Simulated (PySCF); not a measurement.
C2H6Be, singlet, geometry from GFN2-xTB (such geometries of metal compounds can be far from the true shape).

Input for PySCF:
```python
from pyscf import gto, scf, dft

mol = gto.Mole()
mol.atom = '''
    Be    0.00743945    0.00179797   -0.02008394
    C     1.34325800    0.16961268   -1.09841030
    H     2.06285984   -0.64799185   -1.04315004
    H     1.93940669    1.06889496   -0.94047812
    H     1.05888718    0.21201450   -2.15043463
    C    -1.33744142   -0.18725458    1.04331116
    H    -1.90774025   -1.10115211    0.87291218
    H    -2.07641473    0.61189152    0.97592364
    H    -1.07164775   -0.22468519    2.10024171
'''
mol.basis = 'sto-3g'
mol.verbose = 4
mol.build()

mf = dft.RKS(mol)
mf.xc = 'pbe0'
mf.disp = 'd4'
mf.kernel()
```

What nuclear repulsion energy does PBE0-D4/STO-3G in PySCF give?

50.6621 Eh

Give the dipole moment at the level PBE0-D4/STO-3G.

0.01 D

What HOMO-LUMO gap does PBE0-D4/STO-3G give?

9.52 eV
